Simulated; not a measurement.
# Nudged elastic band run: ClFH₆O₄W

Input file:

```yaml
crystal:
  periodic: [false, false, false]
  atoms:
    - { symbol: W, position_ang: [0.04243, -0.011555, 0.124432] }
    - { symbol: Cl, position_ang: [0.315191, -1.162884, 2.363761] }
    - { symbol: F, position_ang: [1.89628, -0.287214, 0.02408] }
    - { symbol: O, position_ang: [0.364553, 1.583055, -0.867892] }
    - { symbol: H, position_ang: [0.080697, 1.746941, -1.752124] }
    - { symbol: O, position_ang: [-1.553175, 0.492999, 0.884845] }
    - { symbol: H, position_ang: [-1.921859, 0.413065, 1.753167] }
    - { symbol: O, position_ang: [-0.176361, -1.807111, -0.421696] }
    - { symbol: H, position_ang: [0.13952, -2.431114, 0.223201] }
    - { symbol: H, position_ang: [-0.813325, -0.122646, -1.283174] }
    - { symbol: O, position_ang: [0.896999, 1.62067, 1.575306] }
    - { symbol: H, position_ang: [1.390576, 2.276055, 1.096421] }
    - { symbol: H, position_ang: [1.432474, 1.259839, 2.272673] }
basis:
  gaussian: { orbitals: def2-SVP }
hamiltonian:
  xc: hf
neb:
  order_check: false
  images: 7
  f_tol: 0.03
  max_iterations: 60
  final_atoms:
    - { symbol: W, position_ang: [0.07280607, 0.26615969, -0.13135387] }
    - { symbol: Cl, position_ang: [0.15458188, 0.50759388, 4.22152065] }
    - { symbol: F, position_ang: [1.72852983, -0.2450163, -0.97694354] }
    - { symbol: O, position_ang: [-0.17362026, 1.92922686, -0.91793022] }
    - { symbol: H, position_ang: [-0.52300815, 2.2775149, -1.72292814] }
    - { symbol: O, position_ang: [-1.54272395, 0.36847804, 0.76236208] }
    - { symbol: H, position_ang: [-2.02182131, -0.26948527, 1.27444323] }
    - { symbol: O, position_ang: [-0.09518505, -1.58333302, 0.19160485] }
    - { symbol: H, position_ang: [0.43544372, -2.24073355, -0.2368576] }
    - { symbol: H, position_ang: [-0.34354593, -0.17490299, -1.70662042] }
    - { symbol: O, position_ang: [1.34691348, 0.90682525, 1.12867254] }
    - { symbol: H, position_ang: [2.2746032, 0.99377801, 0.95132791] }
    - { symbol: H, position_ang: [0.78102646, 0.83399452, 3.15570253] }
  initial_path:
    images:
      - { positions_ang: [[0.04243, -0.011555, 0.124432], [0.315191, -1.162884, 2.363761], [1.89628, -0.287214, 0.02408], [0.364553, 1.583055, -0.867892], [0.080697, 1.746941, -1.752124], [-1.553175, 0.492999, 0.884845], [-1.921859, 0.413065, 1.753167], [-0.176361, -1.807111, -0.421696], [0.13952, -2.431114, 0.223201], [-0.813325, -0.122646, -1.283174], [0.896999, 1.62067, 1.575306], [1.390576, 2.276055, 1.096421], [1.432474, 1.259839, 2.272673]] }
      - { positions_ang: [[0.01851219, -0.00588865, 0.09718689], [0.28793331, -0.87669445, 2.4585678], [1.86898669, -0.22982081, -0.02201777], [0.27853819, 1.67470619, -0.64361446], [-0.10570267, 1.88961975, -1.46781734], [-1.66066117, 0.39055092, 0.71357496], [-1.99987406, 0.29966359, 1.60745095], [-0.16401481, -1.83719299, -0.31585075], [0.18524072, -2.39527947, 0.37524337], [-0.66401305, -0.08461874, -1.38656168], [1.05683178, 1.58580742, 1.32886982], [1.61695599, 1.9559787, 1.0834965], [1.37526689, 1.20326854, 2.1644717]] }
      - { positions_ang: [[-0.00540562, -0.0002223, 0.06994179], [0.26067562, -0.5905049, 2.55337461], [1.84169337, -0.17242761, -0.06811553], [0.19252338, 1.76635738, -0.41933693], [-0.29210233, 2.0322985, -1.18351067], [-1.76814733, 0.28810284, 0.54230492], [-2.07788913, 0.18626219, 1.4617349], [-0.15166862, -1.86727498, -0.2100055], [0.23096144, -2.35944494, 0.52728574], [-0.51470111, -0.04659148, -1.48994935], [1.21666456, 1.55094484, 1.08243363], [1.84333599, 1.6359024, 1.070572], [1.31805978, 1.14669807, 2.05627041]] }
      - { positions_ang: [[-0.02932343, 0.00544404, 0.04269668], [0.23341794, -0.30431535, 2.64818141], [1.81440006, -0.11503442, -0.1142133], [0.10650857, 1.85800857, -0.19505939], [-0.478502, 2.17497725, -0.89920401], [-1.8756335, 0.18565477, 0.37103487], [-2.15590419, 0.07286078, 1.31601885], [-0.13932243, -1.89735698, -0.10416025], [0.27668216, -2.32361041, 0.6793281], [-0.36538916, -0.00856422, -1.59333703], [1.37649733, 1.51608226, 0.83599745], [2.06971598, 1.31582609, 1.0576475], [1.26085267, 1.09012761, 1.94806911]] }
      - { positions_ang: [[-0.05324124, 0.01111039, 0.01545157], [0.20616025, -0.01812579, 2.74298821], [1.78710675, -0.05764123, -0.16031107], [0.02049376, 1.94965976, 0.02921814], [-0.66490167, 2.317656, -0.61489735], [-1.98311967, 0.08320669, 0.19976483], [-2.23391925, -0.04054062, 1.17030281], [-0.12697624, -1.92743897, 0.00168501], [0.32240288, -2.28777588, 0.83137047], [-0.21607721, 0.02946304, -1.69672471], [1.53633011, 1.48121969, 0.58956126], [2.29609598, 0.99574979, 1.044723], [1.20364556, 1.03355714, 1.83986781]] }
      - { positions_ang: [[-0.02172941, 0.07487272, -0.02124979], [0.19326566, 0.11330412, 3.11262132], [1.77246252, -0.104485, -0.36446918], [-0.02803474, 1.94455153, -0.20756895], [-0.62942829, 2.30762073, -0.89190505], [-1.87302074, 0.15452453, 0.34041414], [-2.18089477, -0.09777679, 1.19633791], [-0.11902844, -1.84141248, 0.04916497], [0.35066309, -2.2760153, 0.56431345], [-0.24794439, -0.02162847, -1.69919864], [1.48897595, 1.33762108, 0.72433908], [2.29072279, 0.99525685, 1.02137423], [1.09799078, 0.98366649, 2.16882649]] }
      - { positions_ang: [[0.00978241, 0.13863504, -0.05795115], [0.18037106, 0.24473404, 3.48225443], [1.75781829, -0.15132877, -0.5686273], [-0.07656325, 1.93944331, -0.44435604], [-0.59395491, 2.29758545, -1.16891274], [-1.76292181, 0.22584236, 0.48106346], [-2.12787028, -0.15501295, 1.22237302], [-0.11108065, -1.75538599, 0.09664493], [0.3789233, -2.26425472, 0.29725643], [-0.27981157, -0.07271998, -1.70167257], [1.4416218, 1.19402247, 0.8591169], [2.28534959, 0.9947639, 0.99802546], [0.99233601, 0.93377583, 2.49778517]] }
      - { positions_ang: [[0.04129424, 0.20239736, -0.09465251], [0.16747647, 0.37616396, 3.85188754], [1.74317406, -0.19817254, -0.77278542], [-0.12509175, 1.93433508, -0.68114313], [-0.55848153, 2.28755018, -1.44592044], [-1.65282288, 0.2971602, 0.62171277], [-2.07484579, -0.21224911, 1.24840813], [-0.10313285, -1.66935951, 0.14412489], [0.40718351, -2.25249413, 0.03019941], [-0.31167875, -0.12381148, -1.70414649], [1.39426764, 1.05042386, 0.99389472], [2.2799764, 0.99427095, 0.97467668], [0.88668123, 0.88388517, 2.82674385]] }
      - { positions_ang: [[0.07280607, 0.26615969, -0.13135387], [0.15458188, 0.50759388, 4.22152065], [1.72852983, -0.2450163, -0.97694354], [-0.17362026, 1.92922686, -0.91793022], [-0.52300815, 2.2775149, -1.72292814], [-1.54272395, 0.36847804, 0.76236208], [-2.02182131, -0.26948527, 1.27444323], [-0.09518505, -1.58333302, 0.19160485], [0.43544372, -2.24073355, -0.2368576], [-0.34354593, -0.17490299, -1.70662042], [1.34691348, 0.90682525, 1.12867254], [2.2746032, 0.99377801, 0.95132791], [0.78102646, 0.83399452, 3.15570253]] }
```

Run as:

```bash
$ dft run input.yaml --threads 4 --pin off --max-ram 5120MiB --backend cpu --events-out ev --progress --plain --runs-dir out
```

Output, in part (warnings, iteration lines):

```
NEB end point (image 0): max|allowed force component| = 1.214e-2 eV/Å (the criterion of neb.relax_end_points is 1.000e-2)
NEB end point (image 8): max|allowed force component| = 2.470e-2 eV/Å (the criterion of neb.relax_end_points is 1.000e-2)
NEB iter   1: max|band force component| = 6.529e1 eV/Å  barrier→ = 11.9624 eV  barrier← = 11.6532 eV  Δτ_max = 0.2000 Å  (473 SCF iters)
NEB iter   2: max|band force component| = 1.171e1 eV/Å  barrier→ = 5.4009 eV  barrier← = 5.0917 eV  Δτ_max = 0.2000 Å  (336 SCF iters)
NEB iter   3: max|band force component| = 6.663e0 eV/Å  barrier→ = 2.6197 eV  barrier← = 2.3106 eV  Δτ_max = 0.1997 Å  (321 SCF iters)
NEB iter   4: max|band force component| = 3.843e0 eV/Å  barrier→ = 1.7506 eV  barrier← = 1.4414 eV  Δτ_max = 0.2000 Å  (329 SCF iters)
NEB iter   5: max|band force component| = 1.172e0 eV/Å  barrier→ = 1.5092 eV  barrier← = 1.2001 eV  Δτ_max = 0.2000 Å  (311 SCF iters)
NEB iter   6: max|band force component| = 1.422e0 eV/Å  barrier→ = 1.5353 eV  barrier← = 1.2261 eV  Δτ_max = 0.1010 Å  (314 SCF iters)
NEB iter   7: max|band force component| = 8.867e-1 eV/Å  barrier→ = 1.3900 eV  barrier← = 1.0808 eV  Δτ_max = 0.1004 Å  (310 SCF iters)
NEB iter   8: max|band force component| = 6.459e-1 eV/Å  barrier→ = 1.3388 eV  barrier← = 1.0297 eV  CI = image 5  Δτ_max = 0.1001 Å  (313 SCF iters)
NEB iter   9: max|band force component| = 3.306e-1 eV/Å  barrier→ = 1.3450 eV  barrier← = 1.0358 eV  CI = image 5  Δτ_max = 0.0999 Å  (313 SCF iters)
NEB iter  10: max|band force component| = 2.671e-1 eV/Å  barrier→ = 1.3120 eV  barrier← = 1.0028 eV  CI = image 5  Δτ_max = 0.0999 Å  (311 SCF iters)
NEB iter  11: max|band force component| = 3.172e-1 eV/Å  barrier→ = 1.2801 eV  barrier← = 0.9709 eV  CI = image 5  Δτ_max = 0.0502 Å  (315 SCF iters)
NEB iter  12: max|band force component| = 1.904e-1 eV/Å  barrier→ = 1.2640 eV  barrier← = 0.9548 eV  CI = image 5  Δτ_max = 0.0500 Å  (317 SCF iters)
NEB iter  13: max|band force component| = 1.577e-1 eV/Å  barrier→ = 1.2473 eV  barrier← = 0.9381 eV  CI = image 5  Δτ_max = 0.0501 Å  (311 SCF iters)
NEB iter  14: max|band force component| = 1.443e-1 eV/Å  barrier→ = 1.2308 eV  barrier← = 0.9216 eV  CI = image 5  Δτ_max = 0.0500 Å  (313 SCF iters)
NEB iter  15: max|band force component| = 1.353e-1 eV/Å  barrier→ = 1.2156 eV  barrier← = 0.9065 eV  CI = image 5  Δτ_max = 0.0500 Å  (313 SCF iters)
NEB iter  16: max|band force component| = 1.306e-1 eV/Å  barrier→ = 1.2018 eV  barrier← = 0.8926 eV  CI = image 5  Δτ_max = 0.1000 Å  (308 SCF iters)
NEB iter  17: max|band force component| = 1.376e-1 eV/Å  barrier→ = 1.1768 eV  barrier← = 0.8676 eV  CI = image 5  Δτ_max = 0.1000 Å  (312 SCF iters)
NEB iter  18: max|band force component| = 1.474e-1 eV/Å  barrier→ = 1.1543 eV  barrier← = 0.8452 eV  CI = image 5  Δτ_max = 0.1000 Å  (309 SCF iters)
NEB iter  19: max|band force component| = 1.522e-1 eV/Å  barrier→ = 1.1335 eV  barrier← = 0.8244 eV  CI = image 5  Δτ_max = 0.1000 Å  (310 SCF iters)
NEB iter  20: max|band force component| = 1.745e-1 eV/Å  barrier→ = 1.1130 eV  barrier← = 0.8039 eV  CI = image 5  Δτ_max = 0.1000 Å  (313 SCF iters)
NEB iter  21: max|band force component| = 2.242e-1 eV/Å  barrier→ = 1.0918 eV  barrier← = 0.7827 eV  CI = image 5  Δτ_max = 0.0500 Å  (313 SCF iters)
NEB iter  22: max|band force component| = 2.058e-1 eV/Å  barrier→ = 1.0805 eV  barrier← = 0.7713 eV  CI = image 5  Δτ_max = 0.0500 Å  (315 SCF iters)
NEB iter  23: max|band force component| = 1.865e-1 eV/Å  barrier→ = 1.0684 eV  barrier← = 0.7592 eV  CI = image 5  Δτ_max = 0.0500 Å  (316 SCF iters)
NEB iter  24: max|band force component| = 2.132e-1 eV/Å  barrier→ = 1.0555 eV  barrier← = 0.7463 eV  CI = image 5  Δτ_max = 0.0500 Å  (317 SCF iters)
NEB iter  25: max|band force component| = 2.452e-1 eV/Å  barrier→ = 1.0414 eV  barrier← = 0.7323 eV  CI = image 5  Δτ_max = 0.0500 Å  (318 SCF iters)
NEB iter  26: max|band force component| = 2.818e-1 eV/Å  barrier→ = 1.0260 eV  barrier← = 0.7168 eV  CI = image 5  Δτ_max = 0.0501 Å  (313 SCF iters)
NEB iter  27: max|band force component| = 3.219e-1 eV/Å  barrier→ = 1.0088 eV  barrier← = 0.6996 eV  CI = image 5  Δτ_max = 0.1006 Å  (313 SCF iters)
NEB iter  28: max|band force component| = 4.071e-1 eV/Å  barrier→ = 0.9682 eV  barrier← = 0.6591 eV  CI = image 5  Δτ_max = 0.0504 Å  (307 SCF iters)
NEB iter  29: max|band force component| = 4.263e-1 eV/Å  barrier→ = 0.9484 eV  barrier← = 0.6392 eV  CI = image 5  Δτ_max = 0.0502 Å  (319 SCF iters)
NEB iter  30: max|band force component| = 4.420e-1 eV/Å  barrier→ = 0.9297 eV  barrier← = 0.6205 eV  CI = image 5  Δτ_max = 0.1012 Å  (311 SCF iters)
NEB iter  31: max|band force component| = 4.734e-1 eV/Å  barrier→ = 0.8949 eV  barrier← = 0.5857 eV  CI = image 5  Δτ_max = 0.2000 Å  (308 SCF iters)
NEB iter  32: max|band force component| = 7.000e-1 eV/Å  barrier→ = 0.8379 eV  barrier← = 0.5287 eV  CI = image 5  Δτ_max = 0.1017 Å  (304 SCF iters)
NEB iter  33: max|band force component| = 8.319e-1 eV/Å  barrier→ = 0.8149 eV  barrier← = 0.5057 eV  CI = image 5  Δτ_max = 0.0505 Å  (309 SCF iters)
NEB iter  34: max|band force component| = 5.948e-1 eV/Å  barrier→ = 0.8043 eV  barrier← = 0.4952 eV  CI = image 5  Δτ_max = 0.0501 Å  (312 SCF iters)
NEB iter  35: max|band force component| = 4.364e-1 eV/Å  barrier→ = 0.7944 eV  barrier← = 0.4853 eV  CI = image 5  Δτ_max = 0.0500 Å  (308 SCF iters)
NEB iter  36: max|band force component| = 3.705e-1 eV/Å  barrier→ = 0.7854 eV  barrier← = 0.4762 eV  CI = image 5  Δτ_max = 0.0999 Å  (312 SCF iters)
NEB iter  37: max|band force component| = 2.928e-1 eV/Å  barrier→ = 0.7693 eV  barrier← = 0.4602 eV  CI = image 5  Δτ_max = 0.1002 Å  (310 SCF iters)
NEB iter  38: max|band force component| = 2.558e-1 eV/Å  barrier→ = 0.7545 eV  barrier← = 0.4454 eV  CI = image 5  Δτ_max = 0.1017 Å  (314 SCF iters)
NEB iter  39: max|band force component| = 2.621e-1 eV/Å  barrier→ = 0.7409 eV  barrier← = 0.4318 eV  CI = image 5  Δτ_max = 0.1004 Å  (311 SCF iters)
NEB iter  40: max|band force component| = 2.631e-1 eV/Å  barrier→ = 0.7287 eV  barrier← = 0.4196 eV  CI = image 5  Δτ_max = 0.1004 Å  (311 SCF iters)
NEB iter  41: max|band force component| = 2.912e-1 eV/Å  barrier→ = 0.7194 eV  barrier← = 0.4102 eV  CI = image 5  Δτ_max = 0.0501 Å  (312 SCF iters)
NEB iter  42: max|band force component| = 2.735e-1 eV/Å  barrier→ = 0.7153 eV  barrier← = 0.4062 eV  CI = image 5  Δτ_max = 0.0503 Å  (316 SCF iters)
NEB iter  43: max|band force component| = 3.063e-1 eV/Å  barrier→ = 0.7125 eV  barrier← = 0.4034 eV  CI = image 5  Δτ_max = 0.0504 Å  (315 SCF iters)
NEB iter  44: max|band force component| = 2.042e-1 eV/Å  barrier→ = 0.7111 eV  barrier← = 0.4019 eV  CI = image 5  Δτ_max = 0.0500 Å  (321 SCF iters)
NEB iter  45: max|band force component| = 2.260e-1 eV/Å  barrier→ = 0.7103 eV  barrier← = 0.4011 eV  CI = image 5  Δτ_max = 0.0250 Å  (321 SCF iters)
NEB iter  46: max|band force component| = 2.304e-1 eV/Å  barrier→ = 0.7098 eV  barrier← = 0.4007 eV  CI = image 5  Δτ_max = 0.0250 Å  (323 SCF iters)
NEB iter  47: max|band force component| = 2.343e-1 eV/Å  barrier→ = 0.7096 eV  barrier← = 0.4004 eV  CI = image 5  Δτ_max = 0.0251 Å  (322 SCF iters)
NEB iter  48: max|band force component| = 2.742e-1 eV/Å  barrier→ = 0.7094 eV  barrier← = 0.4002 eV  CI = image 5  Δτ_max = 0.0250 Å  (322 SCF iters)
NEB iter  49: max|band force component| = 3.734e-1 eV/Å  barrier→ = 0.7093 eV  barrier← = 0.4001 eV  CI = image 5  Δτ_max = 0.0502 Å  (319 SCF iters)
NEB iter  50: max|band force component| = 8.145e-1 eV/Å  barrier→ = 0.7092 eV  barrier← = 0.4000 eV  CI = image 5  Δτ_max = 0.0500 Å  (319 SCF iters)
NEB iter  51: max|band force component| = 1.145e0 eV/Å  barrier→ = 0.7091 eV  barrier← = 0.4000 eV  CI = image 5  Δτ_max = 0.0998 Å  (317 SCF iters)
NEB iter  52: max|band force component| = 1.071e0 eV/Å  barrier→ = 0.7091 eV  barrier← = 0.3999 eV  CI = image 5  Δτ_max = 0.0499 Å  (318 SCF iters)
NEB iter  53: max|band force component| = 1.163e0 eV/Å  barrier→ = 0.7091 eV  barrier← = 0.3999 eV  CI = image 5  Δτ_max = 0.0500 Å  (322 SCF iters)
NEB iter  54: max|band force component| = 1.102e0 eV/Å  barrier→ = 0.7090 eV  barrier← = 0.3998 eV  CI = image 5  Δτ_max = 0.0995 Å  (328 SCF iters)
NEB iter  55: max|band force component| = 9.068e-1 eV/Å  barrier→ = 0.7090 eV  barrier← = 0.3998 eV  CI = image 5  Δτ_max = 0.0997 Å  (326 SCF iters)
NEB iter  56: max|band force component| = 7.995e-1 eV/Å  barrier→ = 0.7089 eV  barrier← = 0.3997 eV  CI = image 5  Δτ_max = 0.1001 Å  (325 SCF iters)
NEB iter  57: max|band force component| = 6.314e-1 eV/Å  barrier→ = 0.7088 eV  barrier← = 0.3997 eV  CI = image 5  Δτ_max = 0.0988 Å  (324 SCF iters)
NEB iter  58: max|band force component| = 3.350e-1 eV/Å  barrier→ = 0.7088 eV  barrier← = 0.3996 eV  CI = image 5  Δτ_max = 0.0861 Å  (326 SCF iters)
NEB iter  59: max|band force component| = 2.984e-1 eV/Å  barrier→ = 0.7087 eV  barrier← = 0.3995 eV  CI = image 5  Δτ_max = 0.0980 Å  (328 SCF iters)
NEB iter  60: max|band force component| = 2.085e-1 eV/Å  barrier→ = 0.7086 eV  barrier← = 0.3995 eV  CI = image 5  Δτ_max = 0.0984 Å  (330 SCF iters)
Error: NEB band did not converge after 60 iterations: max|band force component| = 2.08e-1 eV/Å (threshold 3.0e-2); raise `neb.max_iterations` in a new run, which can start from the last band evaluated (`neb.initial_path`, with `crystal.atoms` and `neb.final_atoms` set to its first and last images), …
```

It did not converge within its limit. The band didn't meet its force threshold, so its energies are provisional: the largest band force was still 0.21 eV/Å, and over the last iterations the top stayed at 0.71 eV. Inner images lie below an end point, which means an intermediate or an end that isn't the lowest structure nearby. The orbitals stay closed-shell, which can raise the energy where a bond breaks towards radicals; this wasn't checked here.

Final band (atoms are numbered from 1 in the order of the input):

```
image  path coordinate (Å)  energy (eV)  W1–Cl2 (Å)  O11–H13 (Å)  Cl2–H13 (Å)
    0                 0.00         0.00        2.53         0.95         2.67
    1                 1.37         0.50        2.94         0.96         2.20
    2                 2.74         0.67        3.67         0.98         2.09
    3                 4.11        -0.13        4.34         0.95         2.49
    4                 5.47        -0.15        4.52         0.95         2.53
    5                 6.84         0.71        4.05         1.24         1.51
    6                 7.70         0.37        4.15         1.88         1.29
    7                 8.55         0.32        4.30         2.09         1.28
    8                 9.40         0.31        4.36         2.11         1.28
```

The run took 15 min on 4 threads of Arm Neoverse V1, on a shared host, peak memory 0.47 GiB.
